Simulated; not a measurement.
Input (CCSD(T)/def2-SVPD):

Input:
```yaml
crystal:
  periodic: [false, false, false]
  atoms:
    - {symbol: La, position_ang: [-0.04099896, 0.07777298, 0.19243406]}
    - {symbol: F, position_ang: [-1.71585733, -1.26542807, -0.34519080]}
    - {symbol: F, position_ang: [0.10086369, 1.79595987, -1.19540200]}
    - {symbol: F, position_ang: [1.87465371, -1.02309400, 0.32184375]}
basis:
  gaussian:
    orbitals: def2-SVPD
total_charge: -1
magnetization: {spin_polarized: true, initial_magnetization: 1}
correlation: {method: ccsd_t, electrons: outside_noble_gas}
output: {forces: true}
```

End of the output:

```
cycle   7  -18.11245023 eV  change    1.1e-4 eV  update   1.3e-4
cycle   8  -18.11242362 eV  change    2.7e-5 eV  update   4.0e-5
cycle   9  -18.11243070 eV  change   -7.1e-6 eV  update   1.6e-5
cycle  10  -18.11243374 eV  change   -3.0e-6 eV  update   6.8e-6
cycle  11  -18.11243459 eV  change   -8.5e-7 eV  update   3.2e-6
cycle  12  -18.11243452 eV  change    7.2e-8 eV  update   1.7e-6
cycle  13  -18.11243428 eV  change    2.3e-7 eV  update   8.1e-7
perturbative correction -0.42493347 eV, -0.0156160169 hartree
the calculation of the forces begins
Total energy: -8985.46282969 eV, -330.2096684255 hartree
Atom 0 at    -0.040999     0.077773     0.192434 Å, force    -0.115549     0.219191     0.542346 eV/Å
Atom 1 at    -1.715857    -1.265428    -0.345191 Å, force    -0.319101    -0.291561    -0.168667 eV/Å
Atom 2 at     0.100864     1.795960    -1.195402 Å, force     0.041356     0.315850    -0.337358 eV/Å
Atom 3 at     1.874654    -1.023094     0.321844 Å, force     0.393294    -0.243480    -0.036321 eV/Å
Dipole moment:     0.101757    -0.193027    -0.477608 e Å
```

The spin state was set by rule; other spins were not relaxed.
